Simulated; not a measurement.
The numbers below are computed, except where a source is named.
Ionisation of Th9+, [Hg] 6p1, to Th10+, [Hg], under several functionals. Scalar-relativistic Kohn-Sham, spin-polarised, spherical densities, point nucleus; open shells are filled with parallel spins first (spin-orbit coupling, left out, can overturn this in heavy ions); a radial shooting solver on a logarithmic mesh with Libxc functionals.

| functional | E(Th9+) (hartree) | Exc (hartree) | IE (eV) | -e(HOMO) (eV) | <r> HOMO (bohr) | IE error (eV) |
|---|---|---|---|---|---|---|
| LDA (Slater exchange, VWN5 correlation) | -26415.9603 | -436.3903 | 126.65 | 120.12 | 1.624 | -6.4 |
| AM05 | -26416.6484 | -437.0905 | 126.14 | 119.75 | 1.623 | -6.9 |
| OLYP | -26438.0806 | -458.6796 | 125.96 | 119.64 | 1.625 | -7.0 |
| HCTH/407 | -26443.1899 | -463.9817 | 126.35 | 120.08 | 1.615 | -6.6 |

NIST Atomic Spectra Database: 133 eV (theoretical). Closest: LDA (Slater exchange, VWN5 correlation). The Delta-SCF values span 0.68 eV, the total energies 27.23 hartree. The highest occupied level is 6p. Open shells are spherical and high-spin; term and fine-structure splittings are not resolved. Spin-orbit splitting is averaged out at the scalar-relativistic level.

Cost: 8 timed runs behind this took 0.28 to 0.32 s of wall time each (median 0.29 s), on one thread (processor not recorded).
